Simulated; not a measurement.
The gradient vanishes at this geometry of TiCl3.

```xyz
4

Ti    -0.1777    -0.1993     0.3576
Cl     1.8177     0.1476    -0.9802
Cl    -1.0690    -1.2083     2.1646
Cl    -0.5710     1.2599    -1.5421
```
Charge 0, spin multiplicity 4.

Question: Is this stationary point a minimum or a saddle point for B3LYP (VWN5)/def2-TZVP, unrestricted? Give the evidence from the Hessian.

Answer: Minimum. Modes (cm⁻¹): 54, 67, 183, 262, 286, 440. At this level the state lies 312.5 kJ/mol above the end found at multiplicity 2. At this point <S²> = 3.76.
